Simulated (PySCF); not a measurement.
NMR data simulated for an unnamed compound:

¹H NMR (400 MHz, computed): δ 6.50 (t, 1H), 5.05 (m, 1H), 5.01 (m, 1H), 3.54 (s, 1H), 3.23 (d, 2H), 1.80 (s, 3H).

¹³C{¹H} NMR (computed): δ 157.1 (CH), 140.8 (C), 113.6 (CH2), 110.4 (C), 96.1 (C), 86.2 (CH), 73.7 (C), 45.3 (CH2), 23.9 (CH3).

Theory: shieldings: GIAO KT2/pcSseg-1, structure optimised with PBE0-D3(BJ)/def2-SVP, in PySCF 2.14 (in vacuum, single conformer, no relativistic terms, one averaged value for each set of equivalent atoms).

References, each an isolated molecule treated in the same way: ¹H, ¹³C against TMS.

Q: Which of these does the molecule contain: an NH or NH2 group, a C≡C triple bond, a nitrile, a non-aromatic C=C double bond, a CH3CH2 unit, a methoxy group?

A: 
- An NH or NH2 group: no.
- A C≡C triple bond: yes (δC 86.2, 73.7; δH 3.54 (s)).
- A nitrile: yes (δC 110.4).
- A non-aromatic C=C double bond: yes.
- A CH3CH2 unit: no.
- A methoxy group: no.

The data belong to SMILES C#C/C(C#N)=C\CC(=C)C, C9H9N; they needn't prove each group on their own.

Carbon signals by region: 4 in the sp2 and nitrile region (100–160 ppm), 3 at 50–100 ppm, 2 below 50 ppm.

Shifts are as computed. Against solution values, carbons near 30 ppm lie about +2 ppm off and those near 130 ppm about -5 ppm. Of 1211 compounds with measured shifts, 218 miss one by over three times the rms of a fit or turn the order of signals round; such compounds aren't used in these exercises. No couplings were computed; multiplicities are counted from neighbouring protons, with m where these are inequivalent, close in shift, in a saturated or five-membered ring or joined by F or P, and br s for small geminal =CH2 splittings.

The KT2/pcSseg-1 NMR shielding run behind this (19 atoms in its input) needed 58 s on one thread (processor not recorded).
